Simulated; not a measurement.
Reaction (formal exchange of groups at a B–C bond): `CBC#CCC` + `COC(C)=O` → `CBOC(C)=O` + `CC#CCC`

Computed with an electronic-structure code on PBE0-D4/def2-TZVP structures; ΔE is electronic, products minus reactants. CCSD(T)/CBS adds triple-zeta CCSD(T) − MP2 to the extrapolated MP2 energy (def2 sets, frozen cores). DFT in def2-TZVPP. One conformer a species, not always the lowest.

Question: Is it downhill or uphill in electronic energy at CCSD(T)/CBS, and by how much? (An estimate is asked.)

Answer: The calculation gave: Downhill: ΔE = -114.4 kJ/mol.

Question: What do these levels give: PBE0-D4, ωB97M-V, B2PLYP, r2SCAN, CCSD/def2-TZVPP, SCS-MP2/def2-QZVPP? (Best estimate.)

Answer: Computed: PBE0-D4 -110.5, ωB97M-V -114.3, B2PLYP -111.7, r2SCAN -106.2, CCSD/def2-TZVPP -116.2, SCS-MP2/def2-QZVPP -115.6 kJ/mol.

Largest T1 diagnostic among the species: 0.014.

From PBE to PBE0 (25 % exact exchange), in def2-TZVPP and without D4, ΔE moves by −6.2 kJ/mol.

Wall-clock times of runs on species here: CCSD(T)/def2-TZVPP single point (4 runs), 96 s to 20 min each. They ran on 4 threads of various Arm Neoverse and Intel Xeon processors. Shared hosts; development build.
